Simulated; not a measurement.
Relaxations of different proposals for one formula. C2H6F2Si2. Multiplicity 1 throughout.

Method: PBE0/def2-TZVP, restricted.

```tsv
	start	first stationary point	final structure	point group	ΔE (kcal/mol)
A	C[Si@@H](F)C(F)=[SiH2]	minimum	same bonds	C1	55.4
B	CC(F)(F)[Si][SiH3]	saddle of order 2 (Cs; mode on H; against the end: C–F 1.38 against 1.36/1.42 Å; sorted bond angles differing by up to 19°; F–C–Si–Si torsions 58° against 20/88°)	same bonds	C1	107.3
C	C=[Si](C)[SiH](F)F	minimum	same bonds	C1	0.0
D	FC1(F)[SiH2][C@@H]1[SiH3]	minimum	same bonds	C1	95.7
E	C[SiH2]/[Si](F)=C/F	minimum	same bonds	C1	60.0
F	C/C(=[SiH]/F)[SiH2]F	minimum	same bonds	C1	12.1
G	C[Si@H]1[C@H](F)[Si@@H]1F	minimum	same bonds	C1	51.6
```

A symmetric start tends to keep its symmetry and may stop on a saddle point; such points were followed down their imaginary modes. ΔE is the electronic energy of the final structure above the lowest one found. Bonds are judged by distance (1.2 times the sum of covalent radii, 1.32 for bridging hydrogen, 1.5 where pieces are held stiffly; atoms across a flat four-ring of two O, N, S or halogen bridges, and doubly bridged s-block atoms, are not joined). An optimiser finds the nearest stationary point, so a lower structure may exist. Each isomer stands in the conformation that its start led to.
